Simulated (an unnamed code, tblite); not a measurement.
Cost and result up the ladder for Cu(NCMe)(OMe) (C3H6CuNO) (12 atoms). Total charge 0; singlet. Geometry: r2SCAN-D4/def2-SVP.

```tsv
atom	x (Å)	y (Å)	z (Å)
Cu1	0.284	-0.865	0.245
N2	0.535	0.822	-0.278
C3	0.680	1.928	-0.623
C4	0.860	3.299	-1.047
H5	1.932	3.552	-1.067
H6	0.351	3.986	-0.354
H7	0.446	3.447	-2.057
O8	0.129	-2.546	0.758
C9	-1.036	-3.233	1.037
H10	-1.638	-2.794	1.868
H11	-0.810	-4.278	1.347
H12	-1.734	-3.318	0.170
```

The unnamed code on 4 threads of Arm Neoverse V2 on a shared host; xTB runs through tblite. Times are rough, summed over both states, and most runs start from the orbitals of an earlier one. PBE0-D4/def2-TZVP serves as the yardstick here, not as an exact answer. Differences are given only for rows in sets of like size (and for xTB, whose basis is part of the method), since another set adds its own error. The other state is a doublet.

The xTB rows come from tblite. Correlated methods freeze 14 core orbitals. The rows differ in basis, and correlated rows in double-zeta sets carry the largest basis error. HOMO above LUMO, or a gap near zero within one spin, warns that the state may not be the lowest or that an electron is smeared out.

Correlated methods converge slowly with the basis, most of all in double-zeta sets.

Raw xTB energies of ions are shifted by several eV.

```json
{"level": "GFN2-xTB", "functions": "35", "wall time": "–", "vertical IE (eV)": "12.04", "difference from PBE0-D4/def2-TZVP (eV)": "4.77", "remarks": "–"}
{"level": "GFN1-xTB", "functions": "41", "wall time": "–", "vertical IE (eV)": "12.55", "difference from PBE0-D4/def2-TZVP (eV)": "5.28", "remarks": "–"}
{"level": "LDA (SPW92)/def2-TZVP", "functions": "236", "wall time": "4.2 s", "vertical IE (eV)": "7.55", "difference from PBE0-D4/def2-TZVP (eV)": "0.28", "remarks": "gap within one spin near zero (+1 doublet)"}
{"level": "PBE-D4/def2-TZVP (with forces)", "functions": "236", "wall time": "8.4 s", "vertical IE (eV)": "7.30", "difference from PBE0-D4/def2-TZVP (eV)": "0.03", "remarks": "–"}
{"level": "PBE0-D4/def2-TZVP", "functions": "236", "wall time": "26 s", "vertical IE (eV)": "7.27", "difference from PBE0-D4/def2-TZVP (eV)": "0.00", "remarks": "–"}
{"level": "CCSD(T)/def2-SVP", "functions": "131", "wall time": "1.7 min", "vertical IE (eV)": "6.97", "difference from PBE0-D4/def2-TZVP (eV)": "–", "remarks": "test for broken spin undecided (singlet)"}
```
